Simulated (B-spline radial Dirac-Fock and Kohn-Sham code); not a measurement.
Ionisation of each subshell: Db⁴⁺

System: the Db⁴⁺ ion in the configuration [Rn] 5f14 6d1 (predicted ground configuration); nuclear rms radius 5.9599 fm (A = 268).

Calculated with an atomic code on a B-spline grid, using Dirac-Fock energy differences between relaxed states, corrected for Breit and QED terms. No correlation. Energies are counted from the vacuum level.

All terms are in eV, carry their sign (relaxation lowers the binding energy) and add up to the binding energy; ⟨r⟩ is the mean radius of the orbital in the initial state.

| subshell | −ε (Koopmans) | relaxation | Breit | QED | binding energy | ⟨r⟩ (bohr) |
| --- | --- | --- | --- | --- | --- | --- |
| K | 162079.2 | -120.17 | -771.60 | -414.29 | 160773.1 | 0.011 |
| L1 | 32184.0 | -71.86 | -103.43 | -75.22 | 31933.5 | 0.045 |
| L2 | 31177.7 | -78.97 | -172.05 | -11.74 | 30915.0 | 0.036 |
| L3 | 23600.0 | -69.41 | -80.37 | -10.95 | 23439.3 | 0.048 |
| M1 | 8585.6 | -41.95 | -21.76 | -17.43 | 8504.4 | 0.119 |
| M2 | 8119.3 | -44.00 | -36.33 | -3.26 | 8035.7 | 0.111 |
| M3 | 6299.9 | -38.72 | -15.89 | -3.16 | 6242.1 | 0.133 |
| M4 | 5585.9 | -43.04 | -15.16 | 1.04 | 5528.8 | 0.114 |
| M5 | 5253.2 | -41.45 | -10.10 | 0.28 | 5201.9 | 0.120 |
| N1 | 2435.3 | -21.11 | -5.46 | -4.86 | 2403.9 | 0.257 |
| N2 | 2214.2 | -21.48 | -9.21 | -0.80 | 2182.7 | 0.253 |
| N3 | 1704.3 | -18.67 | -3.41 | -0.82 | 1681.4 | 0.293 |
| N4 | 1359.9 | -19.27 | -2.86 | 0.31 | 1338.1 | 0.285 |
| N5 | 1271.9 | -18.51 | -1.57 | 0.11 | 1251.9 | 0.297 |
| N6 | 818.9 | -19.91 | -0.42 | 0.33 | 798.9 | 0.277 |
| N7 | 794.1 | -19.50 | 0.16 | 0.24 | 775.0 | 0.283 |
| O1 | 633.3 | -9.15 | -1.37 | -1.34 | 621.5 | 0.520 |
| O2 | 537.3 | -8.85 | -2.27 | -0.19 | 526.0 | 0.533 |
| O3 | 401.1 | -7.10 | -0.68 | -0.19 | 393.1 | 0.613 |
| O4 | 259.4 | -6.31 | -0.44 | 0.09 | 252.7 | 0.664 |
| O5 | 238.9 | -5.84 | -0.15 | 0.04 | 233.0 | 0.690 |
| O6 | 75.59 | -3.97 | 0.10 | 0.06 | 71.79 | 0.873 |
| O7 | 72.04 | -3.73 | 0.18 | 0.05 | 68.54 | 0.897 |
| P1 | 137.4 | -1.81 | -0.27 | -0.29 | 135.0 | 1.122 |
| P2 | 104.0 | -1.58 | -0.41 | -0.03 | 102.0 | 1.213 |
| P3 | 78.25 | -0.92 | -0.09 | -0.02 | 77.22 | 1.446 |
| P4,5 | 43.02 | -0.28 | -0.01 | 0.01 | 42.75 | 2.002 |

For the deepest level, K (1s), the Breit terms make up -0.480 % of the binding energy, QED -0.258 % and orbital relaxation -0.075 %.

Spin-orbit splittings: 2p 7475.7 eV, 3p 1793.6 eV, 3d 326.9 eV, 4p 501.3 eV, 4d 86.19 eV, 4f 23.94 eV, 5p 132.9 eV, 5d 19.72 eV.

Going to the tabulated ground configuration of the next ion removes an electron from P4,5 (6d), computed at 42.75 eV. NIST lists 43 ± 1.9 eV as the ionisation energy of this species (theoretical), +0.25 eV from the computed value, within the stated uncertainty.
